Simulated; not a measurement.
Results of a calculation; reference values are marked as such.
Ionisation ladder of calcium, from Ca9+ to Ca11+. Each ion is in the ground configuration listed by NIST, and IE = E(next ion) - E(this ion). Code: a radial shooting solver on a logarithmic mesh with Libxc functionals. Model: scalar-relativistic Kohn-Sham, PBE, spin-polarised, spherical densities, point nucleus; open shells are filled with parallel spins first.

species,configuration,E (hartree),"IE, Delta-SCF (eV)",<r> HOMO (bohr),"IE, NIST (eV)",kind,error (eV)
Ca9+,[Ne] 3s1,-651.23071,212.49,0.976,211.28,semi-emp.,+1.2
Ca10+,[Ne],-643.42170,592.71,0.321,591.6,semi-emp.,+1.1
Ca11+,[He] 2s2 2p5,-621.64008,659.06,0.313,658,semi-emp.,+0.9

Reference values: NIST Atomic Spectra Database (exp. = measured, semi-emp. = semi-empirical, theory = theoretical value adopted there). Errors are taken from the NIST values before rounding. The ionisation energy per charge of the ion left behind rises most, in proportion, at Ca10+ ([Ne]), from 21.249 to 53.883 eV. Against the entries that are not theoretical the mean signed error is +0.3 % and the largest +0.6 %. Open shells are spherical and high-spin; term and fine-structure splittings are not resolved.

Cost: 4 timed runs behind this took 0.05 to 2.8 s of wall time each, on one thread (processor not recorded).
